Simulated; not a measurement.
The mendelevium ion Md13+, 88 electrons, occupied as [Hg] 5f6 6p2.

Calculated with a radial shooting solver on a logarithmic mesh with Libxc functionals: scalar-relativistic Kohn-Sham, SCAN, spin-polarised, spherical densities, finite nucleus; open shells are filled with parallel spins first (spin-orbit coupling, left out, can overturn this in heavy ions); meta-GGA in the generalised Kohn-Sham scheme; Fermi nuclear charge, rms radius 5.89 fm (estimated from 0.836 A^(1/3) + 0.57 fm).

Energy parts (hartree):
part                       energy
total                 -35564.4902
kinetic                43713.8764
electron-nucleus      -90972.6330
Hartree                12246.9290
exchange-correlation    -552.6626

Orbitals (lengths in bohr, moments of r in powers of bohr; <r^-3> diverges for s and p1/2; r(90%) holds 90 % of the orbital's charge):
orbital,occ.,eigenvalue (hartree),r(90%),<r^-3>,<1/r>,<r^2>
1s up,1,-5387.743,0.0221,-,146.7,0.0001987
1s down,1,-5387.737,0.0221,-,146.7,0.0001987
2s up,1,-1054.300,0.0777,-,34.69,0.002928
2s down,1,-1054.292,0.0777,-,34.69,0.002928
2p up,3,-845.0724,0.0779,71510,27.27,0.002774
2p down,3,-845.0625,0.0779,71510,27.27,0.002774
3s up,1,-281.3574,0.188,-,12.65,0.01880
3s down,1,-281.3113,0.188,-,12.65,0.01880
3p up,3,-224.3193,0.201,18020,10.61,0.02104
3p down,3,-224.2656,0.201,18020,10.61,0.02104
3d up,5,-181.6922,0.190,1815,9.708,0.01772
3d down,5,-181.6417,0.190,1815,9.709,0.01771
4s up,1,-82.39308,0.392,-,5.544,0.08500
4s down,1,-82.35417,0.392,-,5.542,0.08502
4p up,3,-63.77209,0.432,4988,4.750,0.1020
4p down,3,-63.73774,0.432,4985,4.749,0.1019
4d up,5,-47.44805,0.457,467.3,4.280,0.1103
4d down,5,-47.40373,0.456,467.2,4.280,0.1102
4f up,7,-31.12342,0.458,108.0,3.938,0.1037
4f down,7,-31.05478,0.457,108.0,3.939,0.1035
5s up,1,-25.93309,0.778,-,2.574,0.3426
5s down,1,-25.76003,0.778,-,2.580,0.3418
5p up,3,-19.90079,0.881,1319,2.202,0.4357
5p down,3,-19.69767,0.880,1327,2.207,0.4347
5d up,5,-14.14155,1.01,109.3,1.891,0.5600
5d down,5,-13.90229,1.01,110.2,1.897,0.5585
5f up,6,-8.64438,1.26,18.29,1.511,0.8270
6s up,1,-10.17264,1.51,-,1.240,1.316
6s down,1,-9.93120,1.51,-,1.244,1.314
6p up,2,-8.29341,1.73,342.6,1.057,1.720

The highest occupied level is 6p up at -225.68 eV. For comparison, the ionisation energy in NIST's Atomic Spectra Database is 260 eV (theoretical). In exact Kohn-Sham theory the highest level is minus the ionisation energy, but local and semilocal functionals leave it too shallow, through self-interaction and a potential that decays too fast; potentials with the right tail come closer.

Empty levels of this run are not shown, since the potential may be unsettled where no density lies.

The run behind this took 0.3 s (wall time) on one thread (processor not recorded).
